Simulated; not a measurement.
Correlation energies from several functionals, in hartree. Species: Sb3+ [Kr] 4d10 5s2; Sn4+ [Kr] 4d10; Pd44+ [He]; Al2+ [Ne] 3s1; Ba [Xe] 6s2. Calculated with a radial shooting solver on a logarithmic mesh with Libxc functionals: non-relativistic Kohn-Sham, r2SCAN, spin-polarised, spherical densities, point nucleus; meta-GGA in the generalised Kohn-Sham scheme. Every spin shell is full or empty, so the densities are truly spherical. Functionals are evaluated on that one density, not self-consistently.

functional     Sb3+     Sn4+      Pd44+      Al2+       Ba
PW92        -4.7278  -4.5815   -0.29205  -0.87724  -5.3547
PZ          -4.7266  -4.5796   -0.29356  -0.87410  -5.3558
Wigner      -2.5873  -2.4911   -0.11206  -0.54240  -2.9688
Chachiyo    -4.6676  -4.5235   -0.29112  -0.86152  -5.2865
PBE         -2.6237  -2.5500  -0.048231  -0.39296  -3.0097
LYP         -2.4950  -2.4020  -0.050054  -0.44285  -2.8304
PW91        -2.8390  -2.7579  -0.075243  -0.43491  -3.2496
AM05        -4.4070  -4.2736   -0.25440  -0.79125  -4.9942
OP (B88)    -2.4263  -2.3545  -0.083191  -0.43160  -2.7445
TPSS        -2.6265  -2.5519  -0.049252  -0.39437  -3.0124
B95         -3.2237  -3.1246   -0.10596  -0.46272  -3.6869
Tao-Mo      -2.5376  -2.4649  -0.033600  -0.35511  -2.9106

Time and hardware: 5 timed runs behind this took 0.05 to 0.25 s of wall time each (median 0.17 s), on one thread (processor not recorded).
